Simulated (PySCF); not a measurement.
Bonds: Sn1-S2 2.442 Å, Sn1-C4 2.151 Å, Sn1-C8 2.145 Å, Sn1-C12 2.151 Å. S2 carries H3; C4 carries H5, H6, H7; C8 carries H9, H10, H11; C12 carries H13, H14, H15.

- PBE0-D3(BJ)/def2-SVP structure
- shieldings: GIAO PBE0/pcSseg-1 (def2-TZVP on Sn)
- program: PySCF
- scalar relativity only through the core potential, one conformer, rapidly exchanging positions averaged, no solvent

Chemical shifts δ = σref − σ; 13C (σref 184.41) and 1H (σref 31.27) vs TMS; 33S (σref 495.66) against CS2, all at this level.

```json
{"atoms": "H5/H6/H7/H9/H10/H11/H13/H14/H15", "nucleus": "1H", "count": "9", "δ (ppm)": "?"}
{"atoms": "S2", "nucleus": "33S", "count": "1", "δ (ppm)": "?"}
{"atoms": "C4/C8/C12", "nucleus": "13C", "count": "3", "δ (ppm)": "-2.1"}
{"atoms": "H3", "nucleus": "1H", "count": "1", "δ (ppm)": "-0.46"}
```

Estimate the values marked ?.

## Answers


- H5/H6/H7/H9/H10/H11/H13/H14/H15: 0.28 ppm, hydrogen on a carbon bonded to Sn
- S2: -264 ppm, sulfur bonded to Sn, H

Sn is described by an effective core potential, so it has no shielding of its own here; spin–orbit effects on the atoms bonded to it, which can be large, are absent, and the values of these neighbours are rough. OH and NH positions are those of a molecule without intermolecular hydrogen bonds; in solution they move with solvent, concentration and temperature, and exchange usually removes their couplings. Shifts are as computed, not scaled to solution data. Of 1211 compounds with measured shifts, 218 miss one by over three times the rms of a fit or turn the order of signals round; such compounds aren't used in these exercises.

The PBE0/pcSseg-1 Sn:def2-TZVP NMR shielding run behind this (15 atoms in its input) took 88 s (wall time) on one thread of Intel Xeon at 2.5 GHz, with a peak memory of 1 GiB. The host was shared, so the time is rough.
